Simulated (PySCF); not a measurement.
**Fractional electron number in Rn²⁺ (radon, charge +2)**

The 6p beta orbital of [Xe] 4f14 5d10 6s2 6p4 is emptied in steps (occupation f), with all orbitals relaxed, ending at [Xe] 4f14 5d10 6s2 6p3. Computed with PySCF 2.14 in def2-TZVP with the def2 core potential (60 electrons), with scalar relativity through the core potential. The exact energy is a straight line in f; departures are measured from the line between the end points of the same method.

Among UHF, LDA, PBE, PBE0, r2SCAN, LC-wPBE, BHandHLYP, wB97X, B3LYP, which shows the largest delocalisation error (convex curve), and which is closest to linear?

Most convex: LDA (-1.164 eV at f = 0.5); closest to linear: LC-wPBE (-0.111 eV).

| f | UHF (eV) | LDA (eV) | PBE (eV) | PBE0 (eV) | r2SCAN (eV) | LC-wPBE (eV) | BHandHLYP (eV) | wB97X (eV) | B3LYP (eV) |
| --- | --- | --- | --- | --- | --- | --- | --- | --- | --- |
| 1 | 0.000 | 0.000 | 0.000 | 0.000 | 0.000 | 0.000 | 0.000 | 0.000 | 0.000 |
| 0.9 | 0.055 | -0.419 | -0.405 | -0.292 | -0.372 | -0.042 | -0.193 | -0.101 | -0.328 |
| 0.7 | 0.126 | -0.978 | -0.944 | -0.679 | -0.858 | -0.096 | -0.453 | -0.245 | -0.766 |
| 0.5 | 0.148 | -1.164 | -1.123 | -0.806 | -1.004 | -0.111 | -0.543 | -0.304 | -0.913 |
| 0.3 | 0.123 | -0.977 | -0.942 | -0.675 | -0.823 | -0.090 | -0.460 | -0.266 | -0.769 |
| 0.1 | 0.052 | -0.418 | -0.403 | -0.289 | -0.340 | -0.037 | -0.200 | -0.116 | -0.331 |
| 0 | 0.000 | 0.000 | 0.000 | 0.000 | 0.000 | 0.000 | 0.000 | 0.000 | 0.000 |

```tsv
method	E(f=0) − E(f=1) (eV)	−ε at f=1 (eV)	−ε at f=0.5 (eV)
UHF	27.541	28.155	27.530
LDA	29.053	24.402	29.055
PBE	28.680	24.180	28.686
PBE0	28.688	25.445	28.699
r2SCAN	28.620	24.462	28.722
LC-wPBE	28.765	28.292	28.783
BHandHLYP	28.716	26.577	28.693
wB97X	28.944	27.836	28.882
B3LYP	28.882	25.247	28.872
```

Reference removal energy between the ground levels: 29.4 ± 1 eV (semi-empirical (NIST evaluation); NIST Atomic Spectra Database, ionization energies). The calculation has no spin-orbit coupling. UHF lacks correlation.

Cost: 9 timed runs behind this took 0.41 to 11 s of wall time each (median 5.4 s), on one thread of Arm Neoverse V2. The hosts were shared with other jobs.
